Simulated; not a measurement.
The nuclear charge of neutral lawrencium is varied continuously with 103 electrons held in [Rn] 5f14 7s2 7p1. Calculated with a radial shooting solver on a logarithmic mesh with Libxc functionals: scalar-relativistic Kohn-Sham, LDA (Slater exchange, Perdew-Wang correlation), spin-unpolarised, spherical densities, point nucleus. By the Hellmann-Feynman theorem dE/dZ = E(electron-nucleus)/Z, the electronic potential at the nucleus. The scalar-relativistic energy here is not variational (the density holds large components alone), so the two differ by a part that grows with Z.

| Z | E (hartree) | E(electron-nucleus)/Z (hartree) | HOMO | e(HOMO) (eV) | <r> HOMO (bohr) |
|---|---|---|---|---|---|
| 102.8 | -37338.4249 | -944.875 | 7p | -1.107 | 5.630 |
| 102.9 | -37434.6958 | -946.637 | 7p | -1.535 | 5.386 |
| 103 | -37531.1511 | -948.402 | 7p | -1.990 | 5.181 |
| 103.1 | -37627.7912 | -950.170 | 7p | -2.469 | 5.005 |
| 103.2 | -37724.6163 | -951.940 | 7p | -2.970 | 4.851 |
| 103.3 | -37821.6269 | -953.714 | 7p | -3.492 | 4.713 |
| 103.4 | -37918.8234 | -955.491 | 7p | -4.034 | 4.590 |
| 103.5 | -38016.2059 | -957.271 | 7p | -4.593 | 4.478 |
| 103.6 | -38113.7750 | -959.054 | 7p | -5.171 | 4.376 |
| 103.7 | -38211.5310 | -960.840 | 7p | -5.765 | 4.281 |
| 103.8 | -38309.4743 | -962.630 | 7p | -6.376 | 4.194 |
| 103.9 | -38407.6052 | -964.424 | 7p | -7.002 | 4.113 |
| 104 | -38505.9243 | -966.220 | 7p | -7.643 | 4.037 |

The central difference of E at Z = 103 is -965.477 hartree, to compare with the third column; the second derivative is -18.5 hartree.

Time and hardware: 13 timed runs behind this took 0.21 to 0.23 s of wall time each (median 0.22 s), on one thread (processor not recorded).
